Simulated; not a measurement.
Total energies of [Cu(CO)2]+ (CuC₂O₂⁺) from the program at r2SCAN-D4/def2-TZVP, gas phase (1 Eh = 27.2114 eV = 2625.5 kJ/mol). The reference geometry is relaxed at B3LYP-D4/def2-SVP.

```xyz
5

Cu   -0.0001   -0.0009   -0.0019
C    -0.0804   -1.7400    0.8378
O    -0.1268   -2.7474    1.3250
C     0.0804    1.7396   -0.8384
O     0.1270    2.7486   -1.3224
```

| state | geometry | energy (Eh) |
| --- | --- | --- |
| charge 1 singlet | reference | -1866.91588 |
| charge 2 doublet | reference | -1866.28902 |
| charge 0 doublet | reference | -1867.13785 |

Task: Work out the vertical ionisation energy to the doublet.

Result: E(charge 2 doublet) − E(charge 1 singlet) = -1866.28902 − (-1866.91588) = 0.62686 Eh = 17.06 eV. For comparison, −ε of the highest occupied level is 13.04 eV at this level, 4.02 eV less.

Task: Work out the vertical electron affinity, to the doublet.

Result: E(charge 1 singlet) − E(charge 0 doublet) = -1866.91588 − (-1867.13785) = 0.22197 Eh = 6.04 eV.

Task: Give the fundamental gap IE − EA, the Mulliken electronegativity (IE + EA)/2 and the hardness (IE − EA)/2.

Result: From the values in Eh: IE − EA = 0.62686 − 0.22197 = 0.40489 Eh = 11.02 eV; (IE + EA)/2 = 11.55 eV; (IE − EA)/2 = 5.51 eV. The HOMO–LUMO gap of the same run is 4.30 eV, 6.72 eV smaller than the fundamental gap.

Time and hardware: 3 timed runs behind this (r2SCAN-D4/def2-TZVP single point; inputs of 5 atoms) took 2.6 to 49 s of wall time each, on 4 threads of Arm Neoverse V1. Launch command: `dft run in.yaml --threads 4 --pin off --events-out ev --progress --plain --max-ram 3916MiB`. The hosts were shared, so the times are rough. The program was a development build.
